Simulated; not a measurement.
Results of a calculation; reference values are marked as such.
U60+, 32 electrons, occupied as [Ar] 3d10 4s2 4p2. Code: a radial shooting solver on a logarithmic mesh with Libxc functionals. Model: scalar-relativistic Kohn-Sham, PBE, spin-polarised, spherical densities, finite nucleus; open shells are filled with parallel spins first (spin-orbit coupling, left out, can overturn this in heavy ions); Fermi nuclear charge, rms radius 5.8571 fm.

Normalised radial functions P(r) = r R(r), r in bohr:

```
   r/bohr * 3p down, o 4p up (the largest magnitude, 2.82, reaches the edge; | marks zero, & curves that meet)
 0.001787                             o*
 0.002541                             |&
 0.003642                             |o*
 0.005179                             | o*
 0.007364                             |  o*
  0.01056                             |   o  *
  0.01501                             |     o    *
  0.02151                             |        o     *
  0.03059                             |        o       *
  0.04349                             |      o     *
  0.06234                            o|*
  0.08864             *    o          |
   0.1271  *              o           |
   0.1807      *                      | o
   0.2569                   *         |                  o
   0.3682                           * |                o
   0.5236                             *     o
   0.7444                             *o
```

3p down: eigenvalue -7840.7 eV, 1 radial node at r = 0.0643 bohr, <r> = 0.149 bohr, 90 % of the charge inside 0.222 bohr. 4p up: eigenvalue -3965.0 eV, 2 radial nodes at r = 0.0598, 0.173 bohr, <r> = 0.299 bohr, 90 % of the charge inside 0.426 bohr.

Timing: the run behind this needed 0.18 s of wall time on one thread (processor not recorded).
